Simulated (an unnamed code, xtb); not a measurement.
Group exchange: C2H7BO + C2H7AlO → BH(CH3)(OH) + C3H9AlO

Species: C2H7BO `CBOC`, singlet; C2H7AlO `C[CH2][AlH][OH]`, singlet; BH(CH3)(OH), singlet; C3H9AlO `C[CH](C)[AlH][OH]`, singlet. The partners trade CH3 for H: O–CH3 and C–H bonds give way to O–H and C–CH3.

Shapes, held fixed at every level: PBE0-D4/def2-TZVP. Flexible molecules stand in one conformer, not always the lowest. Programs: unnamed code, xtb 6.7.1. The zero-point and thermal change to 298 K, harmonic and unscaled (PBE0-D4/def2-TZVP), is +0.3 kJ/mol.

```
               level                    kind  ΔH(298 K) (kJ/mol)  less CCSD(T)/CBS estimate core time (sum over the molecules)
            GFN1-xTB          semi-empirical               -11.0                      +31.7                                  –
    SPW92/def2-TZVPP                     LDA               -40.6                       +2.1                               12 s
   PBE-D4/def2-TZVPP                     GGA               -39.3                       +3.4                               22 s
  PBE0-D4/def2-TZVPP           global hybrid               -41.1                       +1.6                               26 s
  wB97X-V/def2-TZVPP  range-separated hybrid               -37.6                       +5.1                               66 s
        MP2/def2-SVP     perturbation theory               -48.3                       -5.6                                  –
    CCSD(T)/def2-SVP   coupled cluster or CI               -42.0                       +0.7                               35 s
     CCSD/def2-TZVPP   coupled cluster or CI               -40.6                       +2.1                                  –
CCSD(T)/CBS estimate   coupled cluster or CI               -42.7                        0.0                             24 min
```

The highest level, CCSD(T)/CBS estimate, gives ΔH(298 K) = -42.7 kJ/mol; the levels span -48.3 to -11.0. The column of differences is taken from that level and isn't an error. No measured value is set beside it here. The CBS estimate extrapolates MP2 from def2-TZVPP and def2-QZVPP and adds CCSD(T) − MP2 in the triple-zeta set, cores frozen. Core time is wall time times threads, on shared x86 and Arm servers, and rough.

Time and hardware: various AMD EPYC, Arm Neoverse and Intel Xeon processors (where recorded). PBE0-D4/def2-TZVPP single point in the unnamed code (4 runs, 8 to 14 atoms), 1.2 to 3.6 s each on 2 to 4 threads; wB97X-V/def2-TZVPP single point in the unnamed code (4 runs, 8 to 14 atoms), 3.2 to 10 s each on 2 to 4 threads; PBE0-D4/def2-TZVP vibrational analysis in the unnamed code (4 runs, 8 to 14 atoms), 39 s to 3.1 min each on 2 to 4 threads. Some hosts were shared, so the times are rough. The unnamed code was a development build.
